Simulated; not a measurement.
Bk XLI, configuration [Kr] 4d10 4f11. Calculated with a radial shooting solver on a logarithmic mesh with Libxc functionals: Dirac Kohn-Sham, BLYP, spin-unpolarised, spherical densities, finite nucleus; open shells fill j = l - 1/2 first; Fermi nuclear charge, rms radius 5.82 fm (estimated from 0.836 A^(1/3) + 0.57 fm).

Spin-orbit splittings of the eigenvalues, e(l+1/2) - e(l-1/2), with zeta = 2 splitting/(2l+1) and mean radii in bohr:

shell  occ.  splitting (eV)  zeta (eV)  <r> j=l-1/2  <r> j=l+1/2
2p        6            5002       3335      0.04174      0.05267
3p        6            1176      783.8       0.1267       0.1461
3d       10           231.8      92.70       0.1255       0.1311
4p        6           333.4      222.3       0.2841       0.3182
4d       10           62.40      24.96       0.3096       0.3190
4f       11               ?          ?       0.2961       0.3003

Estimate the 4f splitting.

Answer. 18.05 eV (zeta = 5.159 eV).

The run behind this needed 0.11 s of wall time on one thread (processor not recorded).
